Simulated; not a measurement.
Results of a calculation; reference values are marked as such.
Zr V, 36 electrons, occupied as [Kr].

Level of theory: scalar-relativistic Kohn-Sham, MS2 meta-GGA, spin-polarised, spherical densities, finite nucleus; meta-GGA in the generalised Kohn-Sham scheme; Fermi nuclear charge, rms radius 4.2694 fm (a radial shooting solver on a logarithmic mesh with Libxc functionals).

Energy parts (eV):
| part | energy |
|---|---|
| total | -97844.345 |
| kinetic | 100611.454 |
| electron-nucleus | -234055.974 |
| Hartree | 38667.267 |
| exchange-correlation | -3067.092 |

Orbitals (lengths in bohr, moments of r in powers of bohr; r(90%) holds 90 % of the orbital's charge):
| orbital | occ. | eigenvalue (eV) | r(90%) |
|---|---|---|---|
| 1s | 2 | -17892.32 | 0.0663 |
| 2s | 2 | -2522.936 | 0.251 |
| 2p | 6 | -2250.104 | 0.231 |
| 3s | 2 | -453.3350 | 0.675 |
| 3p | 6 | -363.5805 | 0.697 |
| 3d | 10 | -218.0748 | 0.726 |
| 4s | 2 | -96.9597 | 1.73 |
| 4p | 6 | -73.4712 | 1.92 |

The highest occupied level is 4p at -73.471 eV. The density falls to 0.001 e/bohr^3 at r = 2.88 bohr. The electron density at the nucleus is 7.609e+04 e/bohr^3 (large components only). Summed over all electrons, <r^2> = 19.62 bohr^2, which gives a Langevin (diamagnetic) susceptibility term of -15.5 x 10^-6 cm^3/mol.

Run time: the run behind this took 0.14 s of wall time on one thread (processor not recorded).
